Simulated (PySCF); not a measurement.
C2ClO2Pt, doublet, geometry from GFN2-xTB of the parent state (such geometries of metal compounds can be far from the true shape) (the multiplicity is a formal guess) (core potentials on Pt).

Input for PySCF:
```python
from pyscf import gto, scf, dft

mol = gto.Mole()
mol.atom = '''
    Pt   -0.10034915   -0.07823285    0.00708963
    Cl   -1.70230998   -1.32713188    0.12026756
    O     0.41165848    2.55148831   -1.39841969
    C     0.31507625    1.58271118   -0.84308924
    O     2.68810317   -0.13489407    1.17942270
    C     1.67965885   -0.02760278    0.70216196
'''
mol.basis = 'def2-svp'
mol.ecp = {'Pt': 'def2-svp'}
mol.spin = 1
mol.verbose = 4
mol.build()

mf = dft.UKS(mol)
mf.xc = 'tpss'
mf = mf.density_fit(auxbasis='def2-universal-jkfit')
mf.kernel()
mf.analyze()
```

### Question
Give the <S^2> at the level DF-TPSS/def2-SVP run with PySCF.

### Answer
0.752

### Question
What dipole moment does DF-TPSS/def2-SVP give?

### Answer
1.96 D

### Question
What is the computed HOMO energy (DF-TPSS/def2-SVP)?

### Answer
-4.71 eV

### Question
What total energy does DF-TPSS/def2-SVP give?

### Answer
-805.959054 Ha

### Question
Give the number of basis functions at the level DF-TPSS/def2-SVP.

### Answer
106

### Question
What nuclear repulsion energy does DF-TPSS/def2-SVP give?

### Answer
324.6359 Eh

These values belong to the state on which the SCF converged, which isn't shown to be the lowest.
